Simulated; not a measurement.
Reaction (formal exchange of groups at the Si–B bond): `B[SiH2]C=N` + `CBr` → `N=C[SiH2]CBr` + BH₃

Program: an electronic-structure code. Geometries: PBE0-D4/def2-TZVP. ΔE: electronic, gas phase. CCSD(T)/CBS adds triple-zeta CCSD(T) − MP2 to the extrapolated MP2 energy (def2 sets, frozen cores). This one scheme is used for every species. DFT in def2-TZVPP. B3LYP here is the variant with VWN-RPA as its local correlation; programs differ in this. For Br outer-core shells are correlated without core-valence functions, which leaves a few kJ/mol of doubt a bond. Scalar relativity is left out up to krypton. Each species was taken in one conformer, which may not be the lowest.

`B[SiH2]C=N`:

Z-matrix (Å, degrees):
```
Si
C 1 1.897
B 1 2.006 2 112.2
H 1 1.490 2 106.5 3 -127.3
H 1 1.496 2 108.4 3 115.8
N 2 1.268 1 126.1 3 122.7
H 2 1.098 1 118.0 3 -56.3
H 3 1.196 1 119.7 2 40.2
H 3 1.195 1 122.6 2 -141.7
H 6 1.023 2 111.3 1 0.8
```

`CBr`:

```xyz
5

C    -0.153    0.096   -0.042
Br    1.444   -0.900    0.395
H    -0.093    0.384   -1.087
H    -0.189    0.970    0.601
H    -1.009   -0.550    0.134
```

`N=C[SiH2]CBr`:

```xyz
11

N    -1.898   -0.174   -0.353
C    -1.272   -0.080    0.746
Si    0.605   -0.302    0.701
C     1.201    0.124   -1.023
Br    1.096    2.049   -1.282
H    -2.906   -0.059   -0.232
H    -1.786    0.105    1.701
H     1.260    0.555    1.721
H     0.914   -1.729    1.005
H     2.234   -0.164   -1.208
H     0.552   -0.325   -1.775
```

BH₃:

Z-matrix (Å, degrees):
```
B
H 1 1.193
H 1 1.193 2 120.0
H 1 1.193 2 120.0 3 180.0
```

CCSD(T)/CBS gives -14.3 kJ/mol.

**Question.** Another level gave -0.5 kJ/mol. Which?
A. B3LYP/def2-TZVPP
B. PBE/def2-TZVPP
C. SCS-MP2/def2-TZVPP
D. HF/def2-TZVPP

**Answer.** A. B3LYP -0.5, SCS-MP2/def2-TZVPP -20.3, HF/def2-TZVPP -11.5, PBE 9.7 kJ/mol.

Largest T1 diagnostic among the species: 0.014.

The D4 term adds −9.5 kJ/mol with B3LYP and −5.3 kJ/mol with PBE0; it sums over pairs of atoms, weighted by their polarisabilities, and B3LYP, whose exchange is more repulsive, gets the larger term. From PBE to PBE0 (25 % exact exchange), in def2-TZVPP and without D4, ΔE moves by −7.3 kJ/mol.

CCSD(T)/CBS has its own doubt, a few kJ/mol and more with outer-core shells, so smaller differences from it don't rank the levels.

Wall-clock times of runs on species here (4 to 11 atoms): PBE0-D4/def2-TZVPP single point (4 runs), 0.45 to 4.7 s each on 2 to 4 threads; PBE0-D4/def2-TZVP vibrational analysis (3 runs), 3.5 s to 2 min each on 2 threads; PBE0-D4/def2-TZVP relaxation (4 runs), 2 to 77 s each on 2 to 4 threads; CCSD(T)/def2-TZVPP single point (4 runs), 0.85 s to 5.7 min each on 2 to 4 threads. They ran on Arm Neoverse V1 or Arm Neoverse V2 (where recorded). Some hosts were shared with other jobs. The program was a development build.
